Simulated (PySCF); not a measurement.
## Telling isomers of C$_{6}$H$_{5}$F$_{5}$O apart by NMR

[PySCF: coordinates at the GFN2-xTB level; shieldings: GIAO PBE0/pcSseg-1; a single conformation; in vacuum; relativity neglected; fast rotation and ring inversion assumed for equivalent nuclei]

Referencing at the same level of theory: ¹H and ¹³C vs TMS. Splittings of carbon signals by F and P are missing where no couplings were computed. Where no couplings were computed, multiplicities follow the n + 1 count of equivalent neighbours, and m marks all less simple cases (inequivalent or close neighbours, rings, F or P nearby). Shifts are as computed. Against solution values, carbons near 30 ppm lie about +3 ppm off and those near 130 ppm about +5 ppm. Of 1211 compounds with measured shifts, 218 miss one by over three times the rms of a fit or turn the order of signals round; such compounds aren't used in these exercises.

(1) Tabulate the signals of `C=C(O/C=C\C(F)(F)F)C(F)F`, `O=C(F)[C@]1(F)C[C@@H](C(F)(F)F)C1` and their relative energies.

(2) What is the quickest way to tell C=C(O/C=C\C(F)(F)F)C(F)F from O=C(F)[C@]1(F)C[C@@H](C(F)(F)F)C1?

Answers

(1) 
| SMILES | carbon types | δC | δH | E rel. (kcal/mol) |
| --- | --- | --- | --- | --- |
| C=C(O/C=C\C(F)(F)F)C(F)F | 2×C 3×CH 1×CH2 | 165.6, 153.4, 132.0, 118.2, 110.6, 96.1 | 6.98 (m, 1H), 6.46 (m, 1H), 5.49 (m, 1H), 5.40 (m, 1H), 4.93 (m, 1H) | 37.3 |
| O=C(F)[C@]1(F)C[C@@H](C(F)(F)F)C1 | 3×C 1×CH 2×CH2 | 168.0, 135.4, 87.9, 35.8, 31.4 | 2.97 (m, 2H), 2.87 (m, 1H), 2.87 (m, 2H) | 0.0 |

Energies are electronic energies at PBE0/pcSseg-1 on these geometries, without zero-point or thermal terms, each for the one conformer computed, which needn't be the lowest.

(2) Count the carbon signals: 6 against 5. The first has an alkene carbon bearing oxygen (CH) at 153.4 ppm, the second an sp3 CH in a ring at 31.4 ppm. Their most deshielded carbons lie at 165.6 and 168.0 ppm. In the proton spectra the most deshielded non-exchanging signals are 6.98 (m, 1H) and 2.97 (m, 2H).

Of two timed runs behind this (PBE0/pcSseg-1 NMR shielding; inputs of 17 atoms), the shorter took 1.8 min of wall time and the longer 2.1 min, on one thread (processor not recorded).
